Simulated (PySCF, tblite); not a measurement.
Species: C5H9NO2.
SMILES with atom numbers: `[CH2:1]=[C:2]([O:3][CH2:4][CH3:5])[C:6]([NH2:7])=[O:8]` (hydrogens: H9, H10 on C1; H11, H12 on C4; H13, H14, H15 on C5; H16, H17 on N7)

Structure used (GFN2-xTB), in Å, numbered top down from 1:
```xyz
17
C5H9NO2 angstrom
C      0.929    1.866    0.274
C      0.919    0.546    0.113
O     -0.168   -0.263   -0.042
C     -1.446    0.346   -0.035
C     -2.488   -0.746   -0.221
C      2.219   -0.209    0.089
N      2.078   -1.540   -0.079
O      3.294    0.337    0.211
H      1.880    2.353    0.382
H      0.048    2.480    0.303
H     -1.600    0.867    0.920
H     -1.509    1.081   -0.849
H     -2.327   -1.259   -1.165
H     -2.417   -1.471    0.586
H     -3.482   -0.310   -0.219
H      1.164   -1.947   -0.174
H      2.898   -2.121   -0.106
```

Computed, not measured: B3LYP/def2-SVPD in PySCF (dipole) on a GFN2-xTB geometry, gas phase.

Masses are those of the commonest isotopes; rigid-rotor values at the optimised geometry. The values belong to one conformer with, in the numbering `[CH2:1]=[C:2]([O:3][CH2:4][CH3:5])[C:6]([NH2:7])=[O:8]`, C1–C2–O3–C4 0°, C2–O3–C4–C5 180°, C1–C2–C6–N7 180°, C2–C6–N7–H 0° and 180°.

(1) What are A, B and C (MHz)?

(2) Classify the top.

(3) Is it planar, by Δ = Ic − Ia − Ib?

(4) Give the other two planar moments, Paa and Pbb, and the rms extents of the mass along the axes.

(5) Which types of transition are allowed, and where do some lines up to J = 4 fall?

(6) Estimate the classical rotational partition function at 100 K, 298.15 K and 500 K.

## Answers

(1) Ia = 120.41, Ib = 410.85, Ic = 524.91 u·Å²; 505379 MHz·u·Å²/I gives A = 4197, B = 1230, C = 962.8 MHz.

(2) An asymmetric top. Ray's parameter κ = (2B − A − C)/(A − C) = -0.835; −1 is the prolate and +1 the oblate limit.

(3) Not planar: Δ = Ic − Ia − Ib = -6.35 u·Å². For a rigid frame Δ = −2 Σ m c², so Σ m c² = 3.18 u·Å² lies off the ab plane, practically all of it from hydrogen. The atom farthest from that plane is 0.89 Å away.

(4) Paa = Σ m a² = (Ib + Ic − Ia)/2 = 407.68 and Pbb = Σ m b² = (Ia + Ic − Ib)/2 = 117.23 u·Å². With the mass M = 115.06 u, the rms extents √(P/M) along a, b and c are 1.88, 1.01, 0.17 Å.

(5) The dipole components are |μa| = 4.25 D, |μb| = 1.47 D, |μc| = 0.00 D; the mirror of this Cs structure is the ab plane, so μc vanishes by symmetry and there are no c-type lines. The squared components, which scale the intensities, stand as 1.00 : 0.12 (a : b). Some lines, for components of 0.1 D or more:

| type | branch | J(Ka,Kc) | MHz | lower level (cm⁻¹) |
| --- | --- | --- | --- | --- |
| a | Q | 3(1,2) ← 3(1,3) | 1603 | 0.515 |
| b | R | 4(0,4) ← 3(1,3) | 6229 | 0.515 |
| b | Q | 4(2,2) ← 4(1,3) | 8255 | 0.878 |
| a | R | 4(0,4) ← 3(0,3) | 8603 | 0.436 |
| a | R | 4(3,2) ← 3(3,1) | 8804 | 1.370 |
| b | R | 3(1,3) ← 2(0,2) | 8884 | 0.219 |
| a | R | 4(2,2) ← 3(2,1) | 8926 | 0.855 |
| b | R | 2(2,1) ← 1(1,0) | 13555 | 0.181 |
| b | R | 3(2,1) ← 2(1,2) | 16368 | 0.309 |
| b | R | 3(3,1) ← 2(2,0) | 22076 | 0.634 |

(6) Point group Cs, symmetry number σ = 1; q = (√π/σ)·√((kT/h)³/(ABC)), k/h = 20836.6 MHz/K: 75600 at 100 K, 389000 at 298.15 K, 845000 at 500 K.

Its GFN2-xTB frequencies are all real (lowest 50 cm⁻¹). Zero-point vibration and centrifugal distortion are left out. A rigid rotor knows nothing of internal rotation, which can split or shift real lines. Quadrupole hyperfine structure (14N) is left out.

Wall time with 17 atoms in the input: TDDFT B3LYP/def2-SVPD in PySCF, 50 s, on one thread of Arm Neoverse V2. The hosts were shared with other jobs, which can slow a run.
